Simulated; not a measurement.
Reactions of CH₇ClGeOSi (`CO[SiH](Cl)[GeH3]`).

Program: an electronic-structure code. Geometries: PBE0-D4/def2-TZVP. ΔE: electronic, gas phase. CCSD(T)/CBS adds triple-zeta CCSD(T) − MP2 to the extrapolated MP2 energy (def2 sets, frozen cores). This one scheme is used for every species. Functionals use def2-TZVPP. For Ga, Ge, Se outer-core shells are correlated without core-valence functions, which leaves a few kJ/mol of doubt a bond. Scalar relativity is left out up to krypton. Each species was taken in one conformer, which may not be the lowest.

```tsv
reaction	PBE-D4 (kcal/mol)	HF/CBS(def2) (kcal/mol)
`CO[SiH](Cl)[GeH3]` + `O[SiH](Cl)Cl` → `Cl[SiH](Cl)[O][GeH3]` + `CO[SiH2]Cl`	-4.7	-16.6
`CO[SiH](Cl)[GeH3]` + `O[SiH](F)[SeH]` → `CO[SiH](F)[SeH]` + `O[SiH](Cl)[GeH3]`	-0.3	-0.3
`CO[SiH](Cl)[GeH3]` + `[CH3][GaH][SH]` → `Cl[SiH2][GeH3]` + `C[O][Ga]([CH3])[SH]`	7.2	9.3
`CO[SiH](Cl)[GeH3]` + `[NH2][GeH3]` → `[GeH3][NH][GeH3]` + `CO[SiH2]Cl`	3.2	-5.6
`CO[SiH](Cl)[GeH3]` + `[SiH3][SiH2]BCl` → `[SiH3][SiH2][BH][GeH3]` + `CO[SiH](Cl)Cl`	-0.5	-2.5
`CO[SiH](Cl)[GeH3]` + `[Cl][Al]1[CH2][SiH2]1` → `CO[SiH](Cl)Cl` + `[GeH3][Al]1[CH2][SiH2]1`	3.5	4.6
```

Q: Give the CCSD(T)/CBS values in the same order. (Best estimate.)

A: Computed: -9.4, -0.3, 7.7, -1.2, -2.8, 3.9 kcal/mol.

Largest T1 diagnostic: 0.014, for `[SiH3][SiH2][BH][GeH3]`.

Wall times of runs on species here: PBE0-D4/def2-TZVP vibrational analysis (12 runs), 38 s to 3.4 min each. They ran on 2 to 4 threads of various AMD EPYC, Arm Neoverse and Intel Xeon processors (where recorded), plus one NVIDIA H100 GPU for one of the runs. Some shared hosts and GPUs; development build.
